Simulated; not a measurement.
Reaction (ligand exchange at the Si–O bond): `BC(=C)O[SiH2]F` + `N[SiH](O)F` → `O[SiH](F)N[SiH2]F` + `BC(=C)O`

Program: an electronic-structure code. Geometries: PBE0-D4/def2-TZVP. ΔE: electronic, gas phase. CCSD(T)/CBS is the MP2 limit (def2-TZVPP, def2-QZVPP) plus CCSD(T) − MP2 in def2-TZVPP, frozen cores. This one scheme is used for every species. Functionals use def2-TZVPP. B3LYP here is the variant with VWN-RPA as its local correlation; programs differ in this. Each species was taken in one conformer, which may not be the lowest.

```tsv
level	ΔE (kJ/mol)	difference from CCSD(T)/CBS
r2SCAN-D4	22.4	-0.7
B3LYP-D4	24.8	1.7
PBE	16.4	-6.7
r2SCAN	22.3	-0.8
HF/def2-TZVPP	30.3	7.2
SCS-MP2/def2-TZVPP	25.6	2.5
CCSD/def2-TZVPP	24.5	1.4
HF/def2-QZVPP	30.5	7.4
HF/CBS(def2)	30.5	7.4
MP2/CBS(def2)	24.1	1.0
CCSD(T)/CBS	23.1	0
```

Largest T1 diagnostic among the species: 0.013.

In def2-TZVPP, CCSD(T) changes the Hartree–Fock value by −7.1 kJ/mol (the triples alone add −1.3 kJ/mol) and MP2 changes it by −6.0 kJ/mol.

CCSD(T)/CBS has its own doubt, a few kJ/mol and more with outer-core shells, so smaller differences from it don't rank the levels.

Wall-clock times of runs on species here: PBE0-D4/def2-TZVP vibrational analysis (2 runs), 80 s to 6.5 min each. They ran on 2 threads of AMD EPYC 7R13 or Intel Xeon at 2.5 GHz. Shared hosts; development build.
